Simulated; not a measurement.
`C#CBP` + `N=CF` → `F/C=N/P` + `BC#C`  (cleavage of the P–B bond)

Gas-phase electronic energies from the program, PBE0-D4/def2-TZVP geometries. CBS: MP2 limit from def2 TZ/QZ plus the TZ coupled-cluster correction, frozen cores. This one scheme is used for every species. Functionals use def2-TZVPP. Each species was taken in one conformer, which may not be the lowest.

```
  species  BLYP energy (Eh)
  `C#CBP`        -444.75062
   `N=CF`        -193.93482
`F/C=N/P`        -535.88895
   `BC#C`        -102.77456
```

Q: Work out ΔE.

A: ΔE = (-535.88895) + (-102.77456) − (-444.75062) − (-193.93482) = 0.02193 Eh = +13.8 kcal/mol. CCSD(T)/CBS gives +14.4 kcal/mol.

Largest T1 diagnostic among the species: 0.017.

At CCSD(T), def2-SVP lies +2.8 kcal/mol from the extrapolated value and def2-TZVPP −0.0 kcal/mol. In def2-TZVPP, CCSD(T) changes the Hartree–Fock value by +4.6 kcal/mol (the triples alone add +0.5 kcal/mol) and MP2 changes it by +4.2 kcal/mol.

Wall times of runs on species here: PBE0-D4/def2-TZVP vibrational analysis (3 runs), 18 to 94 s each. They ran on 2 threads of various Arm Neoverse and Intel Xeon processors. Shared hosts; development build.
